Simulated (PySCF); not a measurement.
SMILES CN([SiH2]C#C)C (GFN2-xTB optimised geometry):

```
15

Si    -0.926     0.079     0.000
C      0.925     0.079     0.000
C      2.126     0.101    -0.022
N     -1.384    -0.860     1.368
C     -0.705    -0.747     2.633
C     -2.726    -1.360     1.510
H     -1.360     1.492     0.000
H     -1.461    -0.627    -1.168
H      3.179     0.113    -0.037
H     -1.200    -0.028     3.300
H      0.320    -0.423     2.471
H     -0.693    -1.719     3.135
H     -3.358    -0.678     2.095
H     -2.710    -2.327     2.022
H     -3.179    -1.492     0.530
```

Calculation: PBE0/def2-TZVP (PySCF).

What are the frontier orbital energies and the dipole moment?

HOMO-2 -8.32 eV, HOMO-1 -8.18 eV, HOMO -6.41 eV, LUMO -0.17 eV, LUMO+1 0.32 eV; dipole moment 0.79 D.

On the same geometry PBE/def2-TZVP (PySCF) gives HOMO-2 -7.10 eV, HOMO-1 -6.96 eV, HOMO -5.10 eV, LUMO -1.11 eV, LUMO+1 -0.67 eV; dipole moment 0.80 D.

Meta-Löwdin charges at PBE0/def2-TZVP: Si1 0.76, C2 -0.29, C3 -0.16, N4 -0.42, C5 -0.24, C6 -0.24, H7 -0.13, H8 -0.10, H9 0.18, H10 0.09, H11 0.13, H12 0.11, H13 0.09, H14 0.11, H15 0.12.
